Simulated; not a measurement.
Reactions of CH7BSiZn (`C[SiH2][BH][ZnH]`).

Isolated molecules relaxed with PBE0-D4/def2-TZVP; ΔE leaves out vibrations. CCSD(T)/CBS is the MP2 limit (def2-TZVPP, def2-QZVPP) plus CCSD(T) − MP2 in def2-TZVPP, frozen cores. Functionals use def2-TZVPP. Elements past krypton have def2 core potentials. For Br, Te outer-core shells are correlated without core-valence functions, which leaves a few kJ/mol of doubt a bond. Scalar relativity is left out up to krypton. Each species was taken in one conformer, which may not be the lowest.

```
                                                                               reaction  B2PLYP (kJ/mol)  CCSD(T)/CBS(def2) (kJ/mol)
                `C[SiH2][BH][ZnH]` + `CN(C)[SiH3]` → `C[SiH2]N(C)[SiH3]` + `C[BH][ZnH]`             -142                        -142
                      `C[SiH2][BH][ZnH]` + `C#C[TeH]` → `C[SiH2][TeH]` + `C#C[BH][ZnH]`             -170                        -164
                         `C[SiH2][BH][ZnH]` + `CC1CO1` → `[ZnH][CH2]C1CO1` + `B[SiH2]C`                0                          -2
                                     `C[SiH2][BH][ZnH]` + HBr → `C[SiH2]BBr` + `[ZnH2]`             -110                        -108
                           `C[SiH2][BH][ZnH]` + `BN(C)C` → `B[N](C)[ZnH]` + `CB[SiH2]C`             -107                        -104
                `C[SiH2][BH][ZnH]` + `OC(F)[SiH3]` → `F[CH]([SiH3])[ZnH]` + `C[SiH2]BO`             -190                        -187
`C[SiH2][BH][ZnH]` + `CO[B]([AlH2])[SiH3]` → `C[SiH2][B]([AlH2])[SiH3]` + `CO[BH][ZnH]`              -34                         -36
```

Largest T1 diagnostic: 0.016, for `[ZnH2]`.

Wall-clock times of runs on species here (2 to 16 atoms): PBE0-D4/def2-TZVPP single point (22 runs), 0.5 to 6 s each on 2 to 4 threads, plus one NVIDIA H100 GPU for 2 of the runs; PBE0-D4/def2-TZVP vibrational analysis (15 runs), 3.5 s to 5 min each on 2 to 4 threads, plus one NVIDIA H100 GPU for one of the runs. They ran on various AMD EPYC, Arm Neoverse and Intel Xeon processors (where recorded). Some hosts and some GPUs were shared, so the times are rough. The program was a development build.
